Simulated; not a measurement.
Isoelectronic series with 16 electrons, each ion in its NIST ground configuration. All-electron calculation, non-relativistic Kohn-Sham, PBE, spin-polarised, spherical densities, point nucleus; open shells are filled with parallel spins first (spin-orbit coupling, left out, can overturn this in heavy ions). Program: a radial shooting solver on a logarithmic mesh with Libxc functionals. Total energies (hartree) and orbital eigenvalues (eV):

| ion | configuration | E (hartree) | 3p down | 3p up |
|---|---|---|---|---|
| S | [Ne] 3s2 3p4 | -397.94603 | -5.9907 | -7.7017 |
| Cr8+ | [Ne] 3s2 3p4 | -1021.73172 | -196.6458 | -201.1925 |
| Ge16+ | [Ne] 3s2 3p4 | -1944.82338 | -586.5351 | -593.7013 |
| Zr24+ | [Ne] 3s2 3p4 | -3166.74864 | -1171.116 | -1180.865 |
| Cd32+ | [Ne] 3s2 3p4 | -4687.41069 | -1949.660 | -1961.979 |
| Ba40+ | [Ne] 3s2 3p4 | -6506.7757 | -2921.936 | -2936.819 |
| Gd48+ | [Ne] 3s2 3p4 | -8624.8287 | -4087.845 | -4105.289 |
| Hf56+ | [Ne] 3s2 3p4 | -11041.5618 | -5447.338 | -5467.340 |
| Hg64+ | [Ne] 3s2 3p4 | -13756.9708 | -7000.388 | -7022.947 |
| Ra72+ | [Ne] 3s2 3p4 | -16771.0530 | -8746.979 | -8772.094 |
| Cm80+ | [Ne] 3s2 3p4 | -20083.8066 | -10687.10 | -10714.77 |
| Rf88+ | [Ne] 3s2 3p4 | -23695.2305 | -12820.75 | -12850.97 |

Run times: 12 timed runs behind this took 0.13 to 0.14 s of wall time each (median 0.13 s), on one thread (processor not recorded).
